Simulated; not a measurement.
The same ligand exchange along the group B, Ga, In.

Calculated with an electronic-structure code (gas phase, PBE0-D4/def2-TZVP geometries, no zero-point term in ΔE). CCSD(T)/CBS adds triple-zeta CCSD(T) − MP2 to the extrapolated MP2 energy (def2 sets, frozen cores). This one scheme is used for every species. def2 core potentials past Kr. For Ga, In outer-core shells are correlated without core-valence functions, which leaves a few kJ/mol of doubt a bond. Scalar relativity is left out up to krypton. One conformer a species, not always the lowest.

Q: Order these by ΔE at CCSD(T)/CBS, lowest first. (Estimate.)
A. `C[O][Ga]([SH])[O]C` + CH₃OH → `C[O][Ga]([O]C)[O]C` + H₂S
B. `COB(S)OC` + CH₃OH → `COB(OC)OC` + H₂S
C. `C[O][In]([SH])[O]C` + CH₃OH → `C[O][In]([O]C)[O]C` + H₂S

A: B (-63.3 kJ/mol), A (+41.8 kJ/mol), C (+74.5 kJ/mol).

Largest T1 diagnostic: 0.017, for `C[O][In]([O]C)[O]C`.

Wall times of runs on species here: PBE0-D4/def2-TZVP vibrational analysis (6 runs), 2.9 s to 3.6 min each. They ran on 2 threads of AMD EPYC 7R13 (where recorded), plus one NVIDIA H100 GPU for 4 of the runs. Some shared hosts and GPUs; development build.
